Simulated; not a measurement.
All values below come from frozen-core CCSD(T)/cc-pVTZ // r2SCAN-D4/def2-TZVP run with an electronic-structure code. The geometry is that of the parent, H2SiOH+, before the electron was removed. The coupled-cluster run is built on a Hartree–Fock solution slightly above the lowest one found, and its T1 diagnostic is 0.095, so single-reference CCSD(T) is doubtful for this doublet dication.

Input:
```yaml
crystal:
  periodic: [false, false, false]
  atoms:
    - { symbol: O, position_ang: [1.014415, -0.340456, 0.237827] }
    - { symbol: Si, position_ang: [-0.486322, -0.038593, -0.106401] }
    - { symbol: H, position_ang: [1.74765, 0.276779, 0.376637] }
    - { symbol: H, position_ang: [-1.311424, -1.240084, -0.242357] }
    - { symbol: H, position_ang: [-0.96432, 1.342353, -0.265704] }
basis:
  gaussian: { orbitals: cc-pVTZ }
correlation:
  method: ccsd_t
total_charge: 2
magnetization:
  spin_polarized: true
  initial_magnetization: 1
```

Output:

```
WARN dft: RAYON_NUM_THREADS=2 ignored (pool sized by the plan → 2); use --threads N
Functional definition: HF
612 factors; integrals over basis functions are off by at most 1.1e-3 eV
mean field evaluation 1: about -9904.9739 eV, gradient 7.0e1 eV
mean field evaluation 2: about -9904.9798 eV, gradient 7.0e1 eV
mean field evaluation 4: about -9920.9985 eV, gradient 1.1e1 eV
mean field evaluation 8: about -9921.7749 eV, gradient 1.1e0 eV
mean field evaluation 16: about -9922.4381 eV, gradient 3.0e0 eV
mean field evaluation 32: about -9904.9714 eV, gradient 7.0e1 eV
mean field evaluation 64: about -9921.5211 eV, gradient 1.7e0 eV
mean field evaluation 96: about -9921.6156 eV, gradient 7.1e-1 eV
mean field evaluation 128: about -9921.2937 eV, gradient 3.7e0 eV
mean field evaluation 160: about -9922.3124 eV, gradient 7.0e0 eV
mean field evaluation 192: about -9922.4632 eV, gradient 3.8e-4 eV
mean field evaluation 224: about -9911.8647 eV, gradient 5.3e0 eV
mean field evaluation 256: about -9921.4537 eV, gradient 2.1e0 eV
mean field evaluation 288: about -9921.6729 eV, gradient 6.8e-1 eV
mean field evaluation 320: about -9921.4372 eV, gradient 2.6e0 eV
mean field evaluation 352: about -9921.4933 eV, gradient 3.4e0 eV
mean field evaluation 384: about -9922.4806 eV, gradient 1.5e-3 eV
mean field evaluation 416: about -9917.2966 eV, gradient 2.9e-3 eV
mean field evaluation 448: about -9916.1742 eV, gradient 2.8e0 eV
mean field evaluation 480: about -9912.7163 eV, gradient 4.8e0 eV
mean field evaluation 512: about -9912.1290 eV, gradient 5.8e0 eV
mean field evaluation 544: about -9913.4515 eV, gradient 1.5e0 eV
mean field evaluation 576: about -9908.2032 eV, gradient 1.1e-1 eV
mean field evaluation 608: about -9913.0652 eV, gradient 5.1e-3 eV
mean field evaluation 640: about -9910.8232 eV, gradient 1.9e1 eV
mean field -9922.48064426 eV, -364.6444379777 hartree, gradient 2.8e-6 eV, S^2 0.755668; 10 other end points of the search recorded, 0 dependent functions left out
determinant -9922.48064426 eV, -364.6444379777 hartree, with singles and doubles -9930.68529678 eV, -364.9459533965 hartree
determinant -9922.46323357 eV, -364.6437981465 hartree, with singles and doubles -9931.12237395 eV, -364.9620156862 hartree
determinant -9922.48064426 eV, -364.6444379777 hartree, with singles and doubles -9930.58516212 eV, -364.9422735157 hartree
determinant -9922.46323357 eV, -364.6437981465 hartree, with singles and doubles -9931.13392898 eV, -364.9624403258 hartree
mean field evaluation 672: about -9922.4632 eV, gradient 1.4e-3 eV
6 core orbitals not correlated
reference -9922.46323145 eV, -364.6437980686 hartree; 6, 5 occupied and 94, 95 virtual orbitals, 612 factors
second order -7.53962287 eV of doubles, -0.00000000 eV of singles
cycle   1  -8.05471788 eV  change   -5.2e-1 eV  update   8.6e-2
cycle   2  -8.37497128 eV  change   -3.2e-1 eV  update   3.9e-2
cycle   3  -8.44238049 eV  change   -6.7e-2 eV  update   4.3e-2
cycle   4  -8.53397883 eV  change   -9.2e-2 eV  update   3.7e-2
cycle   5  -8.60835267 eV  change   -7.4e-2 eV  update   2.4e-2
cycle   6  -8.64645531 eV  change   -3.8e-2 eV  update   1.3e-2
cycle   7  -8.66457011 eV  change   -1.8e-2 eV  update   6.3e-3
cycle   8  -8.66738166 eV  change   -2.8e-3 eV  update   3.1e-3
cycle   9  -8.66954443 eV  change   -2.2e-3 eV  update   1.8e-3
cycle  10  -8.67066994 eV  change   -1.1e-3 eV  update   6.0e-4
cycle  11  -8.67066566 eV  change    4.3e-6 eV  update   3.1e-4
cycle  12  -8.67073738 eV  change   -7.2e-5 eV  update   1.9e-4
cycle  13  -8.67078991 eV  change   -5.3e-5 eV  update   1.5e-4
cycle  14  -8.67069169 eV  change    9.8e-5 eV  update   1.3e-4
cycle  15  -8.67063951 eV  change    5.2e-5 eV  update   1.2e-4
cycle  16  -8.67057314 eV  change    6.6e-5 eV  update   9.6e-5
cycle  17  -8.67063109 eV  change   -5.8e-5 eV  update   6.2e-5
cycle  18  -8.67068870 eV  change   -5.8e-5 eV  update   2.8e-5
cycle  19  -8.67069105 eV  change   -2.4e-6 eV  update   1.0e-5
perturbative correction -0.30884643 eV, -0.0113498969 hartree
Total energy: -9931.44276893 eV, -364.9737899844 hartree
```

Cost: roughly 100 core-seconds.
